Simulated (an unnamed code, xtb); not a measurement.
One start, two levels: C3H10Ge (intended: SMILES C[CH2][GeH2][CH3]), torsions set: C1-C2-Ge3-C4 = -60 deg, H5-C1-C2-Ge3 = 60 deg, C2-Ge3-C4-H12 = 60 deg.

```xyz
14

C      0.2829    -1.0392    -1.4406
C      1.1061    -0.6297    -0.2280
Ge    -0.0520     0.0108     1.2039
C     -1.0692     1.5513     0.5923
H     -0.2945    -0.1658    -1.8098
H     -0.4291    -1.8462    -1.1670
H      0.9497    -1.3963    -2.2538
H      1.6847    -1.5024     0.1412
H      1.8133     0.1782    -0.5106
H     -1.0254    -1.1180     1.6284
H      0.8198     0.4253     2.4162
H     -1.6905     1.2604    -0.2793
H     -0.3706     2.3603     0.2960
H     -1.7249     1.9115     1.4111
```
Charge 0, spin multiplicity 1.

With GFN2-xTB as run in xtb 6.7.1 the first stationary point (minimum) lies 3.01 kcal/mol below the start; the intended bonds are there; point group C1.

**Question.** What does PBE0/def2-TZVP, restricted as run in the unnamed code give from the same start?

**Answer.** The same connectivity: the first stationary point (minimum) lies 1.73 kcal/mol below the start; the intended bonds are there; point group C1.
Distances (Å): C1–C2 1.523, C1–H5 1.093, C1–H6 1.093, C1–H7 1.094, C2–Ge3 1.964, C2–H8 1.094, C2–H9 1.094, Ge3–C4 1.957, Ge3–H10 1.546, Ge3–H11 1.544, C4–H12 1.091, C4–H13 1.091, C4–H14 1.091; angles (°): C2–C1–H5 111.7, C2–C1–H6 111.5, C2–C1–H7 111.5, H5–C1–H6 107.3, H5–C1–H7 107.2, H6–C1–H7 107.4, C1–C2–Ge3 113.6, C1–C2–H8 110.6, C1–C2–H9 110.7, Ge3–C2–H8 107.6, Ge3–C2–H9 107.7, H8–C2–H9 106.4, C2–Ge3–C4 111.2, C2–Ge3–H10 109.1 (the first ones only).  Bonds are judged by distance (1.2 times the sum of covalent radii, 1.32 for bridging hydrogen, 1.5 where pieces are held stiffly; atoms across a flat four-ring of two O, N, S or halogen bridges, and doubly bridged s-block atoms, are not joined).
